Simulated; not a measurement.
Reaction (redistribution): `OCC[SiH2]O` + `[F][Ge]1([SH])[CH2][O]1` → `OCC[SiH2]S` + `[OH][Ge]1([F])[CH2][O]1`

Computed with an electronic-structure code on PBE0-D4/def2-TZVP structures; ΔE is electronic, products minus reactants. CCSD(T)/CBS adds triple-zeta CCSD(T) − MP2 to the extrapolated MP2 energy (def2 sets, frozen cores). DFT in def2-TZVPP. For Ge outer-core shells are correlated without core-valence functions, which leaves a few kJ/mol of doubt a bond. Scalar relativity is left out up to krypton. One conformer a species, not always the lowest.

`OCC[SiH2]O`:

Z-matrix (Å, degrees):
```
C
C 1 1.514
O 1 1.425 2 108.2
H 1 1.098 2 109.9 3 120.2
H 1 1.098 2 111.0 3 -120.6
Si 2 1.880 1 112.7 3 -53.7
H 2 1.095 1 110.0 3 68.2
H 2 1.096 1 109.2 3 -174.8
H 3 0.960 1 109.0 2 178.0
O 6 1.645 2 110.9 1 65.0
H 6 1.485 2 110.7 1 -176.0
H 6 1.494 2 107.6 1 -57.5
H 10 0.964 6 111.0 2 -36.2
```

`[F][Ge]1([SH])[CH2][O]1`:

Cartesian coordinates in Å:
```
F 0.136 2.289 0.538
Ge 0.274 0.588 0.300
S 2.290 0.068 0.941
C -1.204 -0.412 -0.298
O -0.262 0.032 -1.324
H 2.200 -1.136 0.347
H -2.184 0.062 -0.349
H -1.249 -1.491 -0.156
```

`OCC[SiH2]S`:

Cartesian coordinates in Å:
```
O 0.840 -0.961 -1.076
C -0.485 -0.466 -1.193
C -0.987 -0.132 0.195
Si 0.170 1.023 1.129
S 1.776 0.005 2.097
H 1.198 -1.104 -1.955
H -0.499 0.437 -1.817
H -1.132 -1.213 -1.670
H -1.125 -1.044 0.783
H -1.966 0.352 0.117
H 0.660 2.062 0.181
H -0.556 1.701 2.236
H 2.106 -0.660 0.975
```

`[OH][Ge]1([F])[CH2][O]1`:

Z-matrix (Å, degrees):
```
Ge
F 1 1.712
C 1 1.875 2 123.1
O 1 1.745 2 104.3 3 175.2
O 1 1.793 2 116.1 3 -54.4
H 3 1.089 1 121.3 2 159.6
H 3 1.089 1 119.7 2 7.6
H 4 0.962 1 111.3 2 154.3
```

```json
{"level": "ωB97X-V", "ΔE (kJ/mol)": "57.1"}
{"level": "r2SCAN", "ΔE (kJ/mol)": "61.0"}
{"level": "HF/def2-QZVPP", "ΔE (kJ/mol)": "62.1"}
{"level": "MP2/def2-QZVPP", "ΔE (kJ/mol)": "58.4"}
```

What does CCSD(T)/CBS give? (An estimate is asked.)

The program gave: +59.4 kJ/mol. The listed levels differ from it by -2.3, 1.6, 2.7, -1.0 kJ/mol.

Largest T1 diagnostic among the species: 0.014.

In def2-TZVPP, CCSD(T) changes the Hartree–Fock value by −4.5 kJ/mol (the triples alone add −0.5 kJ/mol) and MP2 changes it by −4.7 kJ/mol.

CCSD(T)/CBS has its own doubt, a few kJ/mol and more with outer-core shells, so smaller differences from it don't rank the levels.

Wall times of runs on species here (8 to 13 atoms): PBE0-D4/def2-TZVPP single point (4 runs), 3 to 4.6 s each; wB97X-V/def2-TZVPP single point (4 runs), 7 to 11 s each; MP2/def2-QZVPP single point (4 runs), 19 to 32 s each; PBE0-D4/def2-TZVP relaxation (4 runs), 40 to 75 s each; CCSD(T)/def2-TZVPP single point (4 runs), 2.4 to 3.3 min each; PBE0-D4/def2-TZVP vibrational analysis, 3.7 min. They ran on 4 threads of Arm Neoverse V1 or Arm Neoverse V2 (where recorded). Some hosts were shared, and the program was a development build.
